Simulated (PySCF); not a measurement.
PySCF was given this input:
```python
from pyscf import gto, scf, mp

mol = gto.M(
    atom='''
C     1.10798705    1.18179737   -0.76313108
C     1.33034849   -0.07180201   -0.02021535
O     0.27650318   -1.01579934   -0.11597982
C    -0.85408114   -0.70550448    0.66520795
C    -1.67531244    0.46490693    0.13456300
H     0.67540127    1.14301983   -1.74337653
H     1.52015430    2.10484805   -0.40642384
H     1.54862473    0.14020034    1.03936909
H     2.19740896   -0.61752059   -0.43365216
H    -0.54235749   -0.49679618    1.70154342
H    -1.45465890   -1.61952186    0.66060789
H    -1.04658407    1.35510406    0.07587418
H    -2.51483962    0.65957172    0.79662790
H    -2.04882656    0.24110264   -0.86127870
''',
    basis='sto-3g',
    spin=1,
    verbose=4,
)

mf = scf.UHF(mol)
mf.kernel()

pt = mp.MP2(mf, frozen=5)
pt.kernel()
print('E(MP2) = %.10f' % pt.e_tot)
```

### Question
What does this run give for the number of basis functions, MP2 correlation energy, SCF-reference dipole moment, SCF-reference HOMO energy, SCF-reference <S^2>?

### Answer

```yaml
number_of_basis_functions: 34
MP2 correlation energy: -0.2226 Eh
SCF-reference dipole moment: 1.28 D
SCF-reference HOMO energy: -8.70 eV
SCF-reference <S^2>: 0.765
```

These values belong to the state on which the SCF converged, which isn't shown to be the lowest.
